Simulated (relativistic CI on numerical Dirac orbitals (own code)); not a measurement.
What each ingredient does to the levels of Ra LXIII

Base calculation: Dirac-Coulomb-Breit CI, KLI orbitals optimised for each configuration, model QED, unscaled Slater integrals.

Configuration list (outside the closed core [Ne]): 3s2.3p6.3d8, 3s2.3p5.3d9, 3s2.3p4.3d10, 3s.3p6.3d9, 3p6.3d10, 3s.3p5.3d10, 3s2.3p6.3d7.4s, 3s2.3p6.3d7.4p, 3s2.3p4.3d9.4s, 3s2.3p6.3d7.4d, 3s2.3p4.3d9.4p, 3s2.3p5.3d8.4s, 3s2.3p6.3d7.4f, 3s2.3p4.3d9.4d, 3s2.3p5.3d8.4p, 3s.3p5.3d9.4s. Levels of other configurations are missing.

The lowest level and the first level of each name with at least 55 % of one term (blank where a level has no safe partner in the second run):

```csv
Level,Base (eV),Shift (eV)
3s2.3p6.3d8 3F_4,0.00,0.00
3s2.3p6.3d8 3F_3,152.26,+0.35
3s2.3p6.3d8 1G_4,170.29,-1.62
3s2.3p6.3d8 3P_1,171.49,-1.37
3s2.3p6.3d8 3F_2,313.48,-0.16
3s2.3p5.3d9 3F°_4,611.99,+1.92
3s2.3p5.3d9 3D°_3,644.77,-1.12
3s2.3p5.3d9 1P°_1,658.69,-2.39
3s2.3p5.3d9 3P°_0,793.34,-0.78
3s2.3p5.3d9 3F°_3,795.06,-1.20
3s2.3p4.3d10 3P_2,1265.64,-0.29
3s2.3p4.3d10 1S_0,1292.65,-3.02
3s2.3p5.3d9 3F°_2,1513.34,+0.66
3s.3p6.3d9 3D_3,1690.21,-0.05
3s.3p6.3d9 3D_1,1846.53,-0.07
3s2.3p4.3d10 3P_1,2008.12,+0.11
3s2.3p4.3d10 1D_2,2026.62,-2.49
3s.3p5.3d10 3P°_2,2304.18,+0.86
3s.3p5.3d10 1P°_1,2349.50,-3.60
3s2.3p6.3d7.4s 5F_4,2699.41,+1.51
3s2.3p6.3d7.4s 3H_6,2717.58,-0.68
3s2.3p6.3d7.4s 3P_0,2720.03,-0.43
```

At this charge energies of transitions that change n are usually good to better than 1 %, and those within a shell (Δn = 0) to a few per cent.

(1) One thing was changed in a second run, which moved the levels as shown. Which?
A. Breit term removed
B. non-relativistic limit
C. QED terms removed
D. valence Slater integrals scaled by 0.9
E. configuration mixing switched off

Answers

(1) D. Valence Slater integrals scaled by 0.9. Scaling acts on the splittings between terms and on the mixing, and leaves the fine structure of pure LS terms nearly alone; in jj coupling it moves the levels of one term differently.

LS names give the leading component of a level, which can be under half, so a name can repeat, a term be missing and a line seem to break the LS rules.

Of two timed runs behind this, the shorter took 0.98 s of wall time and the longer 0.99 s, on one thread (processor not recorded).
